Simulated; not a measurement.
Ionisation ladder of lawrencium, from Lr XXIII to Lr XLIV. Each ion is in the ground configuration listed by NIST, and IE = E(next ion) - E(this ion). Method: scalar-relativistic Kohn-Sham, LDA (Slater exchange, VWN5 correlation), spin-polarised, spherical densities, finite nucleus; open shells are filled with parallel spins first (spin-orbit coupling, left out, can overturn this in heavy ions); Fermi nuclear charge, rms radius 5.95 fm (estimated from 0.836 A^(1/3) + 0.57 fm); computed with a radial shooting solver on a logarithmic mesh with Libxc functionals.

species,configuration,E (hartree),"IE, Delta-SCF (eV)",<r> HOMO (bohr),"IE, NIST (eV)",kind,error (eV)
Lr XXIII,[Hg] 5f1,-37307.1785,510.76,0.727,510,theory,+0.8
Lr XXIV,[Xe] 4f14 5d10 5f1 6s1,-37288.4083,536.54,0.721,540,theory,-3.5
Lr XXV,[Xe] 4f14 5d10 5f1,-37268.6907,552.16,0.714,560,theory,-7.8
Lr XXVI,[Xe] 4f14 5d10,-37248.3992,755.45,0.640,745,theory,+10.5
Lr XXVII,[Xe] 4f14 5d9,-37220.6368,790.10,0.635,779,theory,+11.1
Lr XXVIII,[Xe] 4f14 5d8,-37191.6013,825.02,0.630,814,theory,+11.0
Lr XXIX,[Xe] 4f14 5d7,-37161.2824,860.19,0.625,852,theory,+8.2
Lr XXX,[Xe] 4f14 5d6,-37129.6709,895.56,0.620,888,theory,+7.6
Lr XXXI,[Xe] 4f14 5d5,-37096.7598,939.80,0.616,922,theory,+17.8
Lr XXXII,[Xe] 4f14 5d4,-37062.2227,976.48,0.611,985,theory,-8.5
Lr XXXIII,[Xe] 4f14 5d3,-37026.3378,1013.4,0.607,1020,theory,-6.6
Lr XXXIV,[Xe] 4f14 5d2,-36989.0955,1050.6,0.602,1061,theory,-10.4
Lr XXXV,[Xe] 4f14 5d1,-36950.4877,1087.9,0.598,1098,theory,-10.1
Lr XXXVI,[Xe] 4f14,-36910.5082,1313.7,0.555,1280,theory,+33.7
Lr XXXVII,[Kr] 4d10 4f14 5s2 5p5,-36862.2289,1353.9,0.551,1320,theory,+33.9
Lr XXXVIII,[Kr] 4d10 4f14 5s2 5p4,-36812.4749,1393.8,0.548,1360,theory,+33.8
Lr XXXIX,[Kr] 4d10 4f14 5s2 5p3,-36761.2551,1442.6,0.545,1410,theory,+32.6
Lr XL,[Kr] 4d10 4f14 5s2 5p2,-36708.2406,1483.7,0.542,1570,theory,-86.3
Lr XLI,[Kr] 4d10 4f14 5s2 5p1,-36653.7172,1524.4,0.539,1620,theory,-95.6
Lr XLII,[Kr] 4d10 4f14 5s2,-36597.6960,1781.8,0.492,1760,theory,+21.8
Lr XLIII,[Kr] 4d10 4f14 5s1,-36532.2167,1830.1,0.489,1810,theory,+20.1
Lr XLIV,[Kr] 4d10 4f14,-36464.9629,2179.6,0.276,2010,theory,+169.6

Reference values: NIST Atomic Spectra Database (exp. = measured, semi-emp. = semi-empirical, theory = theoretical value adopted there). The ionisation energy per charge of the ion left behind rises most, in proportion, at Lr XXVI ([Xe] 4f14 5d10), from 22.086 to 29.056 eV. Open shells are spherical and high-spin; term and fine-structure splittings are not resolved. Spin-orbit splitting is averaged out at the scalar-relativistic level.

Run times: 23 timed runs behind this took 0.26 to 0.41 s of wall time each (median 0.33 s), on one thread (processor not recorded).
